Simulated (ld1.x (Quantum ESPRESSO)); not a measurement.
**Cutoff test, Au (Z = 79), TM**

gold (Au), norm-conserving Troullier–Martins (Kleinman–Bylander form), made with ld1.x (Quantum ESPRESSO) 7.5 (LDA (PZ), scalar-relativistic). Core [Kr] 4d10 4f14, reference 5s2 5p6 5d10 6s1 6p0. Waves: 5p (bound): rc 1.20 bohr; 5d (bound): rc 1.20 bohr; 5s (bound): rc 1.05 bohr. Local part: the s channel. Core correction: none.

Occupied shells without a wave of their own: 6s. They enter only through the test configuration that unscreens the potential.

The pseudo-atom Hamiltonian at the reference potential is diagonalised in spherical Bessel functions j_l(qr) that vanish at 20 bohr, with q² up to the cutoff. All-electron valence levels (Ry): 5p -4.4144, 6p -0.0652, 5d -0.5231, 5s -7.9952, 6s -0.4476.

Question: How do the lowest levels (Ry) of each channel move with the cutoff, and are there ghosts?

Answer:

```csv
cutoff (Ry),p #1,p #2,d #1,d #2,s #1,s #2,f #1,Σ f·Δε (mRy)
8,-2.8748,-0.0133,0.0467,0.0922,-6.3858,-0.3063,0.1159,18309.8
15,-4.0705,-0.0500,-0.1907,0.0723,-6.4732,-0.3200,0.1159,8572.9
21,-4.2086,-0.0578,-0.3998,0.0709,-6.8915,-0.3441,0.1159,4792.6
35,-4.2567,-0.0596,-0.5161,0.0705,-7.6610,-0.4153,0.1159,1730.8
45,-4.3347,-0.0623,-0.5223,0.0704,-7.8682,-0.4437,0.1159,757.9
60,-4.3947,-0.0651,-0.5226,0.0704,-7.9122,-0.4541,0.1159,297.0
90,-4.4084,-0.0661,-0.5230,0.0704,-7.9497,-0.4561,0.1159,133.2
110,-4.4112,-0.0661,-0.5230,0.0704,-7.9792,-0.4589,0.1159,55.2
160,-4.4143,-0.0662,-0.5231,0.0704,-7.9918,-0.4608,0.1159,8.6
200,-4.4144,-0.0662,-0.5231,0.0704,-7.9939,-0.4609,0.1159,3.7
300,-4.4145,-0.0662,-0.5231,0.0704,-7.9952,-0.4611,0.1159,0.3
400,-4.4145,-0.0662,-0.5231,0.0704,-7.9954,-0.4611,0.1159,0.0
```

Result: no extra level below or beside the all-electron valence levels (p, d, s, f tested); 10 mRy is reached at 160 Ry and 1 mRy at 230 Ry.

Its largest configuration-test error is -533 meV.

Cost: the run behind this took 2.2 s (wall time) on one thread (processor not recorded).
